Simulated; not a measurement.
Reaction (substitution at a C–Se bond): `C[Se]CC=S` + CH₃OH → `COCC=S` + `C[SeH]`

Computed with an electronic-structure code on PBE0-D4/def2-TZVP structures; ΔE is electronic, products minus reactants. CBS: MP2 limit from def2 TZ/QZ plus the TZ coupled-cluster correction, frozen cores. This one scheme is used for every species. DFT in def2-TZVPP. For Se outer-core shells are correlated without core-valence functions, which leaves a few kJ/mol of doubt a bond. Scalar relativity is left out up to krypton. Each species was taken in one conformer, which may not be the lowest.

CCSD(T)/CBS gives +12.7 kcal/mol.

Problem. Another level gave +10.3 kcal/mol. Which?
A. PBE-D4/def2-TZVPP
B. CCSD/def2-TZVPP
C. r2SCAN/def2-TZVPP
D. HF/def2-TZVPP

Solution. B. CCSD/def2-TZVPP 10.3, HF/def2-TZVPP 5.9, r2SCAN 11.9, PBE-D4 13.4 kcal/mol.

Largest T1 diagnostic among the species: 0.014.

The D4 term adds +2.0 kcal/mol with B3LYP and +1.1 kcal/mol with PBE0; it sums over pairs of atoms, weighted by their polarisabilities, and B3LYP, whose exchange is more repulsive, gets the larger term. In def2-TZVPP, CCSD(T) changes the Hartree–Fock value by +5.4 kcal/mol (the triples alone add +1.0 kcal/mol) and MP2 changes it by +8.7 kcal/mol.

B3LYP here is the variant with VWN-RPA as its local correlation; programs differ in this.

CCSD(T)/CBS has its own doubt, a few kJ/mol and more with outer-core shells, so smaller differences from it don't rank the levels.

Wall times of runs on species here (6 to 11 atoms): PBE-D4/def2-TZVPP single point (4 runs), 1.4 to 3.5 s each; PBE0-D4/def2-TZVPP single point (4 runs), 1.2 to 4.8 s each; PBE0-D4/def2-TZVP vibrational analysis (3 runs), 29 s to 2.9 min each; CCSD(T)/def2-TZVPP single point (4 runs), 6.5 s to 5.9 min each. They ran on 2 to 4 threads of Arm Neoverse V1 (where recorded). Some hosts were shared, and the program was a development build.
